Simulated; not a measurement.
Values are calculated unless marked as measured or tabulated.
Neutral europium, 63 electrons, occupied as [Xe] 4f7 6s2 (the NIST ground configuration).

Level of theory: scalar-relativistic Kohn-Sham, PBE, spin-polarised, spherical densities, point nucleus; open shells are filled with parallel spins first (spin-orbit coupling, left out, can overturn this in heavy ions) (a radial shooting solver on a logarithmic mesh with Libxc functionals).

Energy parts (eV):
part                      energy
total                 -295090.36
kinetic                316165.99
electron-nucleus      -719348.77
Hartree                114687.90
exchange-correlation    -6595.47

Orbitals (lengths in bohr, moments of r in powers of bohr; r(max) is where P^2 peaks):
| orbital | occ. | eigenvalue (eV) | <r> | r(max) |
|---|---|---|---|---|
| 1s up | 1 | -48370.23 | 0.02232 | 0.01420 |
| 1s down | 1 | -48370.23 | 0.02232 | 0.01420 |
| 2s up | 1 | -7941.844 | 0.09511 | 0.08055 |
| 2s down | 1 | -7941.808 | 0.09511 | 0.08055 |
| 2p up | 3 | -7075.275 | 0.08389 | 0.06513 |
| 2p down | 3 | -7075.251 | 0.08389 | 0.06513 |
| 3s up | 1 | -1747.574 | 0.2496 | 0.2289 |
| 3s down | 1 | -1745.297 | 0.2494 | 0.2288 |
| 3p up | 3 | -1477.932 | 0.2481 | 0.2245 |
| 3p down | 3 | -1475.666 | 0.2479 | 0.2244 |
| 3d up | 5 | -1117.406 | 0.2261 | 0.1839 |
| 3d down | 5 | -1115.668 | 0.2258 | 0.1837 |
| 4s up | 1 | -348.3805 | 0.5663 | 0.5275 |
| 4s down | 1 | -342.8171 | 0.5661 | 0.5273 |
| 4p up | 3 | -259.7327 | 0.5997 | 0.5506 |
| 4p down | 3 | -254.1797 | 0.5996 | 0.5503 |
| 4d up | 5 | -136.2887 | 0.6545 | 0.5735 |
| 4d down | 5 | -130.7543 | 0.6551 | 0.5731 |
| 4f up | 7 | -4.0990 | 0.9524 | 0.5927 |
| 5s up | 1 | -45.6961 | 1.374 | 1.229 |
| 5s down | 1 | -42.5467 | 1.399 | 1.244 |
| 5p up | 3 | -24.5519 | 1.617 | 1.397 |
| 5p down | 3 | -22.2243 | 1.661 | 1.423 |
| 5d up | 0 | -1.7912 | 3.222 | 2.101 |
| 5d down | 0 | -1.1836 | 3.738 | 2.292 |
| 6s up | 1 | -3.7228 | 4.216 | 3.578 |
| 6s down | 1 | -3.4586 | 4.374 | 3.722 |
| 6p up | 0 | -1.2362 | 5.947 | 4.856 |
| 6p down | 0 | -1.1486 | 6.191 | 5.030 |

The highest occupied level is 6s down at -3.459 eV. Spin moment in Bohr magnetons: 7.

The calculation behind this took 0.35 s of wall time on one thread (processor not recorded).
